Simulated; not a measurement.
Consider the formal exchange of groups at a C–O bond: `C#C[SiH](F)OC` + `[Cl][AlH][Cl]` → `[CH3][Al]([Cl])[Cl]` + `C#C[SiH](O)F`.

Gas-phase electronic energies from the program, PBE0-D4/def2-TZVP geometries. CCSD(T)/CBS is the MP2 limit (def2-TZVPP, def2-QZVPP) plus CCSD(T) − MP2 in def2-TZVPP, frozen cores. This one scheme is used for every species. DFT in def2-TZVPP. B3LYP here is the variant with VWN-RPA as its local correlation; programs differ in this. HSE06 is defined as in plane-wave codes. One conformer a species, not always the lowest.

```
             level  ΔE (kcal/mol)  difference from CCSD(T)/CBS
       LDA (SPW92)          -25.2                          0.3
            PBE-D4          -25.1                          0.4
           BLYP-D4          -23.3                          2.2
         r2SCAN-D4          -25.9                         -0.4
            B97M-V          -23.6                          1.9
           PBE0-D4          -25.3                          0.2
          B3LYP-D4          -23.7                          1.8
        r2SCANh-D4          -25.9                         -0.4
        r2SCAN0-D4          -25.9                         -0.4
          HSE06-D4          -25.3                          0.2
          BHLYP-D4          -23.4                          2.1
      CAM-B3LYP-D4          -23.5                          2.0
           ωB97X-V          -23.5                          2.0
           ωB97M-V          -25.1                          0.4
            B2PLYP          -24.7                          0.8
          PBE-QIDH          -25.8                         -0.3
            revPBE          -25.3                          0.2
              BLYP          -23.8                          1.7
            r2SCAN          -26.0                         -0.5
              PBE0          -25.5                          0.0
             B3LYP          -24.0                          1.5
           r2SCAN0          -26.0                         -0.5
             HSE06          -25.5                          0.0
         CAM-B3LYP          -23.6                          1.9
           LC-ωPBE          -25.4                          0.1
RPA@PBE/def2-TZVPP          -22.1                          3.4
       HF/def2-SVP          -18.8                          6.7
      MP2/def2-SVP          -22.3                          3.2
     CCSD/def2-SVP          -20.2                          5.3
  CCSD(T)/def2-SVP          -20.1                          5.4
     HF/def2-TZVPP          -21.2                          4.3
    MP2/def2-TZVPP          -26.4                         -0.9
SCS-MP2/def2-TZVPP          -24.3                          1.2
   CCSD/def2-TZVPP          -24.4                          1.1
CCSD(T)/def2-TZVPP          -24.7                          0.8
     HF/def2-QZVPP          -21.1                          4.4
    MP2/def2-QZVPP          -26.8                         -1.3
SCS-MP2/def2-QZVPP          -24.8                          0.7
      HF/CBS(def2)          -21.0                          4.5
     MP2/CBS(def2)          -27.2                         -1.7
       CCSD(T)/CBS          -25.5                            0
```

Largest T1 diagnostic among the species: 0.013.

At CCSD(T), def2-SVP lies +5.3 kcal/mol from the extrapolated value and def2-TZVPP +0.7 kcal/mol. In def2-TZVPP, CCSD(T) changes the Hartree–Fock value by −3.5 kcal/mol (the triples alone add −0.3 kcal/mol) and MP2 changes it by −5.2 kcal/mol. Leaving LDA and LC-ωPBE aside and taking each functional with its dispersion term where it has one, the values spread over 2.6 kcal/mol, from r2SCANh-D4 to BLYP-D4.

CCSD(T)/CBS has its own doubt, a few kJ/mol and more with outer-core shells, so smaller differences from it don't rank the levels.

Wall times of runs on species here (4 to 11 atoms): BLYP-D4/def2-TZVPP single point (4 runs), 0.7 to 2.8 s each on 2 to 4 threads; BHLYP-D4/def2-TZVPP single point (4 runs), 1.1 to 3.7 s each on 2 to 4 threads; B3LYP-D4/def2-TZVPP single point (4 runs), 1.2 to 5.5 s each on 2 to 4 threads; wB97X-V/def2-TZVPP single point (4 runs), 2.5 to 9.5 s each on 2 to 4 threads; CCSD(T)/def2-QZVPP single point, 18 s on 4 threads; PBE0-D4/def2-TZVP vibrational analysis (4 runs), 11 s to 3.2 min each on 2 to 4 threads. They ran on Arm Neoverse V1 or Arm Neoverse V2. The hosts were shared, so the times are rough. The program was a development build.
